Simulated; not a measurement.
V3+, configuration [Ne] 3s1 3p6 3d2 4p1 (not the ground configuration). Method: scalar-relativistic Kohn-Sham, PBE, spin-polarised, spherical densities, point nucleus; open shells are filled with parallel spins first; computed with a radial shooting solver on a logarithmic mesh with Libxc functionals.

Unscreened Slater integrals over Kohn-Sham orbitals (cm^-1). They are taken over the spin-up orbitals.

| integral | value |
|---|---|
| F0(4p,4p) | 73639 |
| F2(4p,4p) | 39415 |
| F0(4p,3d) | 92980 |
| F2(4p,3d) | 24874 |
| G1(4p,3d) | 9380.4 |
| G3(4p,3d) | 8665.1 |
| F0(4p,3p) | 94286 |
| F2(4p,3p) | 22568 |
| G0(4p,3p) | 5949.1 |
| G2(4p,3p) | 7099.4 |
| F0(4p,3s) | 94773 |
| G1(4p,3s) | 7049.1 |
| F0(3d,3d) | 185570 |
| F2(3d,3d) | 89196 |
| F4(3d,3d) | 56204 |
| F0(3d,3p) | 194130 |
| F2(3d,3p) | 94361 |
| G1(3d,3p) | 116520 |
| G3(3d,3p) | 71627 |
| F0(3d,3s) | 198430 |
| G2(3d,3s) | 89771 |
| F0(3p,3p) | 204980 |
| F2(3p,3p) | 103560 |
| F0(3p,3s) | 209600 |
| G1(3p,3s) | 139690 |
| F0(3s,3s) | 214670 |

Derived for the open shells (J is the average intra-shell exchange parameter used in DFT+U). 3d: Racah B = F2/49 - 5 F4/441 = 1183 cm^-1, C = 35 F4/441 = 4461 cm^-1, C/B = 3.77, F4/F2 = 0.630, J = (F2 + F4)/14 = 10390 cm^-1. 4p: J = F2/5 = 7883 cm^-1.

Run time: the calculation behind this took 0.13 s of wall time on one thread (processor not recorded).
